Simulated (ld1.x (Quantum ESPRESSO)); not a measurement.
Pseudopotential generation for Zr (Z = 40): PAW, PBEsol, scalar-relativistic.

The input file (ld1.x (Quantum ESPRESSO) 7.5):

```
&input
   title='Zr', zed=40., rel=1, dft='PBESOL', iswitch=3,
   config='[Kr] 4d2 5s0.5 5p0',
   nld=3, rlderiv=3.10, eminld=-5.0, emaxld=5.0, deld=0.02
 /
 &inputp
   pseudotype=3, lpaw=.true., tm=.true., lloc=-1, rcloc=2.65,
   nlcc=.true., rcore=1.25,
   which_augfun='BESSEL', rmatch_augfun=1.05,
   file_pseudopw='Zr.UPF', file_wfcaegen='ae.wfc', file_wfcncgen='nc.wfc', file_beta='beta', file_chi='chi', file_wfcusgen='us.wfc'
 /
6
5S  1  0   0.50   0.00  2.60  2.85  0.0
5S  1  0   0.00   3.45  2.60  2.85  0.0
4P  2  1   6.00   0.00  2.00  2.65  0.0
5P  3  1   0.00   0.00  2.00  2.65  0.0
4D  3  2   2.00   0.00  1.40  1.80  0.0
4D  3  2   0.00   0.55  1.40  1.80  0.0
 &test
   configts(1)='4p6 4d2 5s0.5 5p0'
 /
```

Command:

```bash
ld1.x < Zr.in > Zr.out
```

Resulting log (shortened: banner, matrices, multipoles, cross overlaps and the repeated all-electron block are left out):

```
Program LD1 v.7.5
     --------------------------- All-electron run ----------------------------

     Zr
     scalar relativistic calculation

     atomic number is 40.00
     dft =PBESOL   lsd =0 sic =0 latt =0  beta=0.20 tr2=1.0E-14
     Exchange-correlation= PBESOL
                           (   1   4  10   8   0   0   0)
     mesh =1225 r(mesh) = 100.59681 a.u. xmin = -7.00 dx = 0.01250
     1 Ry =  13.60569312 eV, c = 137.03599908

     n l     nl                  e(Ry)          e(Ha)          e(eV)
     1 0     1S 1( 2.00)     -1310.0376      -655.0188    -17823.9695
     2 0     2S 1( 2.00)      -182.1912       -91.0956     -2478.8371
     2 1     2P 1( 6.00)      -162.5888       -81.2944     -2212.1330
     3 0     3S 1( 2.00)       -30.4820       -15.2410      -414.7286
     3 1     3P 1( 6.00)       -24.0975       -12.0487      -327.8629
     4 0     4S 1( 2.00)        -4.7709        -2.3855       -64.9120
     4 1     4P 1( 6.00)        -3.1517        -1.5758       -42.8807
     3 2     3D 1(10.00)       -13.6102        -6.8051      -185.1758
     4 2     4D 1( 2.00)        -0.9951        -0.4975       -13.5387
     5 0     5S 1( 0.50)        -0.9479        -0.4740       -12.8973
     5 1     5P 1( 0.00)        -0.6489        -0.3245        -8.8289

     final scf error:  4.3E-15 reached in  26 iterations

     Etot =   -7192.021299 Ry,   -3596.010649 Ha,  -97852.434725 eV

     Ekin =    7394.427069 Ry,    3697.213534 Ha,  100606.305516 eV
     Encl =  -17292.658140 Ry,   -8646.329070 Ha, -235278.599937 eV
     Eh   =    2929.364830 Ry,    1464.682415 Ha,   39856.038927 eV
     Exc  =    -223.155057 Ry,    -111.577529 Ha,   -3036.179231 eV

     normalization and overlap integrals

     s(1S/1S) =  1.000000  <r> =   0.0371  <r2> =    0.0019  r(max) =   0.0241
     s(2S/2S) =  1.000000  <r> =   0.1627  <r2> =    0.0312  r(max) =   0.1368
     s(2P/2P) =  1.000000  <r> =   0.1418  <r2> =    0.0246  r(max) =   0.1093
     s(3S/3S) =  1.000000  <r> =   0.4588  <r2> =    0.2414  r(max) =   0.4060
     s(3P/3P) =  1.000000  <r> =   0.4624  <r2> =    0.2492  r(max) =   0.4010
     s(4S/4S) =  1.000000  <r> =   1.2127  <r2> =    1.6681  r(max) =   1.0764
     s(4P/4P) =  1.000000  <r> =   1.3662  <r2> =    2.1410  r(max) =   1.1748
     s(3D/3D) =  1.000000  <r> =   0.4526  <r2> =    0.2479  r(max) =   0.3451
     s(4D/4D) =  1.000000  <r> =   2.0662  <r2> =    5.1287  r(max) =   1.5859
     s(5S/5S) =  1.000000  <r> =   3.2895  <r2> =   12.1791  r(max) =   2.9260
     s(5P/5P) =  1.000000  <r> =   4.0248  <r2> =   18.2705  r(max) =   3.5294

     ------------------------ End of All-electron run ------------------------

     --------------------- Generating PAW atomic setup --------------------

      Generating local potential from pseudized AE potential:
      Matching radius rcloc =   2.6500

      Local pseudo, rcloc= 2.681 Estimated cut-off energy=     3.23 Ry

      Computing core charge for nlcc:

       r > 1.25 : true rho core
       r < 1.25 : rho core = a sin(br)/r    a=   3.08  b=   2.01

      Integrated core pseudo-charge :   2.89
      Wfc-us  5S rcutus= 2.818  Estimated cut-off energy=     5.50 Ry
      Wfc-us  5S rcutus= 2.818  Estimated cut-off energy=    13.10 Ry
      Wfc-us  4P rcutus= 2.681  Estimated cut-off energy=    12.29 Ry
      Wfc-us  5P rcutus= 2.681  Estimated cut-off energy=     9.51 Ry
      Wfc-us  4D rcutus= 1.797  Estimated cut-off energy=    34.78 Ry
      Wfc-us  4D rcutus= 1.797  Estimated cut-off energy=    39.91 Ry

     Required augmentation: BESSEL   radius:    1.050000
     Suggested rho cutoff for augmentation:  87.86 Ry

     Estimated PAW energy = -271.526962 Ryd

     ------------------- End of pseudopotential generation -------------------

     Computing logarithmic derivative in   3.09532
     Computing logarithmic derivative in   3.09532
     Computing the partial wave expansion
     R is outside the sphere for l=    0 j= 0.00
     R is outside the sphere for l=    0 j= 0.00
     R is outside the sphere for l=    1 j= 0.00
     R is outside the sphere for l=    1 j= 0.00
     R is outside the sphere for l=    2 j= 0.00
     R is outside the sphere for l=    2 j= 0.00

     ---------------------- Testing the pseudopotential ----------------------

     Zr
     scalar relativistic calculation

     atomic number is 40.00   valence charge is 10.00
     dft = SLA  PW   PSX  PSC   lsd =0 sic =0 latt =0  beta=0.20 tr2=1.0E-14
     mesh =1225 r(mesh) = 100.59681 xmin = -7.00 dx = 0.01250

     n l     nl             e AE (Ry)        e PS (Ry)    De AE-PS (Ry)
     2 1     4P   1( 6.00)       -3.15167       -3.15167       -0.00000
     3 2     4D   1( 2.00)       -0.99508       -0.99508        0.00000
     1 0     5S   1( 0.50)       -0.94793       -0.94793        0.00000
     3 1     5P   1( 0.00)       -0.64891       -0.64891       -0.00000

     eps = 1.3E-15  iter =  3

     Etot =   -7192.021299 Ry,   -3596.010649 Ha,  -97852.434725 eV
     Etotps =  -271.526954 Ry,    -135.763477 Ha,   -3694.312407 eV

     Ekin =     100.186774 Ry,      50.093387 Ha,    1363.110505 eV
     Encl =    -189.270040 Ry,     -94.635020 Ha,   -2575.150085 eV
     Ehrt =      40.711368 Ry,      20.355684 Ha,     553.906378 eV
     Ecxc =    -223.155056 Ry,    -111.577528 Ha,   -3036.179206 eV
     (Ecc =      -2.725098 Ry,      -1.362549 Ha,     -37.076852 eV)

     ---------------------- End of pseudopotential test ----------------------
```

Note: ghost state, extra bound levels that the all-electron valence spectrum of the same l lacks: s at -8.3 eV. A true bound ghost makes a file unfit for plane-wave use.

Generation and configuration tests took about 0.88 s on one core of a shared server CPU.

Transferability test of the new file with ld1.x, input:

```
&input
   title='Zr', zed=40., rel=1, dft='PBESOL', iswitch=2,
   config='[Kr] 4d2 5s0.5 5p0'
 /
 &test
   file_pseudo='Zr.UPF', nconf=8,
   configts(1)='4p6 4d2 5s0.5 5p0',
   configts(2)='4p6 4d2 5s2 5p0',
   configts(3)='4p6 4d2 5s1 5p0',
   configts(4)='4p6 4d2 5s0 5p0',
   configts(5)='4p6 4d1 5s2 5p0',
   configts(6)='4p6 4d2 5s1 5p1',
   configts(7)='4p6 4d2 5s0 5p1',
   configts(8)='4p6 4d1 5s0 5p0'
 /
```

```bash
ld1.x < Zr.test.in > Zr.test.out
```

Pseudopotential blocks of its output, shortened (energy terms left out):

```
     ---------------------- Testing the pseudopotential ----------------------

     n l     nl             e AE (Ry)        e PS (Ry)    De AE-PS (Ry)
     2 1     4P   1( 6.00)       -3.15167       -3.15167       -0.00000
     3 2     4D   1( 2.00)       -0.99508       -0.99508        0.00000
     1 0     5S   1( 0.50)       -0.94793       -0.94793        0.00000
     3 1     5P   1( 0.00)       -0.64891       -0.64891       -0.00000

     eps = 1.3E-15  iter =  3

     Etot =   -7192.021299 Ry,   -3596.010649 Ha,  -97852.434725 eV
     Etotps =  -271.526954 Ry,    -135.763477 Ha,   -3694.312407 eV

     ---------------------- End of pseudopotential test ----------------------
```

The test run then stopped with an error in new_paw_hamiltonian: “negative rho”.
